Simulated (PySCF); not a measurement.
Mean harmonic wavenumber (cm⁻¹) of eight silicon and germanium compounds: PBE-D3(BJ) beside PBE0-D3(BJ), computed with PySCF for isolated molecules in the bases named; differences from unrounded values. The eight are the first of their class met in an unordered collection, after screening for sound electronic states; none was chosen by its value. Each level has its own optimised geometry.

| molecule | basis | PBE0-D3(BJ) | PBE-D3(BJ) | difference |
|---|---|---|---|---|
| Si(H)(SH)3 (H4S3Si), SMILES S[SiH](S)S | def2-SVP | 936 | 902 | -35 |
| C₂H₅ClFNSi, SMILES C/N=C/[Si@@H](Cl)F | def2-SVP | 1180 | 1136 | -44 |
| C₄H₁₀OSi, SMILES OC[C@H]1CC[SiH2]1 | def2-SVP | 1389 | 1341 | -48 |
| C2H8FNSi, SMILES [C@H](C)(N)[SiH2]F | def2-SVP | 1371 | 1324 | -47 |
| C3H6FNSi, SMILES [SiH3]C=C=C(N)F | def2-SVP | 1193 | 1148 | -45 |
| fluoro(silylmethyl)silane (CH₇FSi₂), SMILES F[SiH2]C[SiH3] | def2-SVP | 1173 | 1137 | -37 |
| CH11NSi4, SMILES C1[SiH2][SiH]([SiH2]1)[SiH2]N | def2-SVP | 1109 | 1072 | -36 |
| C2H7Cl2NSi, SMILES C[C@H](N)[SiH](Cl)Cl | def2-SVP | 1273 | 1229 | -44 |

PBE-D3(BJ) lies below PBE0-D3(BJ) in 8 and above it in 0 of the eight; the mean signed difference is -42 and the largest -48 cm⁻¹.
